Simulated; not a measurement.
Fm71+, configuration [Ne] 3s2 3p5.75 3d10 4s1 5s0.25 (fractional occupations, a model configuration).

Calculated with a radial shooting solver on a logarithmic mesh with Libxc functionals: Dirac Kohn-Sham, LDA (Slater exchange, Perdew-Wang correlation), spin-unpolarised, spherical densities, finite nucleus; open shells fill j = l - 1/2 first; Fermi nuclear charge, rms radius 5.89 fm (estimated from 0.836 A^(1/3) + 0.57 fm).

Energy parts (Ry):
| part | energy |
|---|---|
| total | -60004.8102 |
| kinetic | 79409.1701 |
| electron-nucleus | -147160.8546 |
| Hartree | 8444.5246 |
| exchange-correlation | -697.6503 |

Orbitals (lengths in bohr, moments of r in powers of bohr; <r^-3> diverges for s and p1/2):
| orbital | occ. | eigenvalue (Ry) | <r> | <r^-3> | <r^4> | <r^2> | small-component weight |
|---|---|---|---|---|---|---|---|
| 1s1/2 | 2 | -10805.53 | 0.01201 | - | 1.243e-07 | 0.0002053 | 1.55e-01 |
| 2s1/2 | 2 | -2371.514 | 0.04938 | - | 0.00001592 | 0.002964 | 3.74e-02 |
| 2p1/2 | 2 | -2311.326 | 0.03940 | - | 8.783e-06 | 0.001993 | 3.76e-02 |
| 2p3/2 | 4 | -1879.343 | 0.05070 | 48390 | 0.00001929 | 0.003134 | 3.07e-02 |
| 3s1/2 | 2 | -858.0465 | 0.1269 | - | 0.0005214 | 0.01859 | 1.35e-02 |
| 3p1/2 | 2 | -830.9875 | 0.1182 | - | 0.0004285 | 0.01643 | 1.35e-02 |
| 3p3/2 | 3.75 | -724.3197 | 0.1370 | 13200 | 0.0007317 | 0.02180 | 1.15e-02 |
| 3d3/2 | 4 | -683.3907 | 0.1171 | 2380 | 0.0004386 | 0.01600 | 1.13e-02 |
| 3d5/2 | 6 | -662.3944 | 0.1225 | 1740 | 0.0005075 | 0.01738 | 1.09e-02 |
| 4s1/2 | 1 | -429.9244 | 0.2496 | - | 0.006903 | 0.07045 | 6.39e-03 |
| 4p1/2 | 0 | -417.9477 | 0.2434 | - | 0.006475 | 0.06759 | 6.32e-03 |
| 4p3/2 | 0 | -379.3738 | 0.2694 | 5017 | 0.009538 | 0.08250 | 5.68e-03 |
| 4d3/2 | 0 | -362.0190 | 0.2543 | 921.8 | 0.008028 | 0.07430 | 5.49e-03 |
| 4d5/2 | 0 | -354.2054 | 0.2611 | 661.4 | 0.008837 | 0.07814 | 5.34e-03 |
| 5s1/2 | 0.25 | -257.8295 | 0.4147 | - | 0.04995 | 0.1931 | 3.73e-03 |

The highest occupied level is 5s1/2 at -3507.9 eV. The configuration is held as typed, so some empty levels lie below it. The electron density at the nucleus is 1.206e+07 e/bohr^3. Summed over all electrons, <r^2> = 0.4616 bohr^2, which gives a Langevin (diamagnetic) susceptibility term of -0.366 x 10^-6 cm^3/mol. The density falls to 0.001 e/bohr^3 at r = 0.81 bohr.

Cost: the calculation behind this took 0.12 s (wall time) on one thread (processor not recorded).
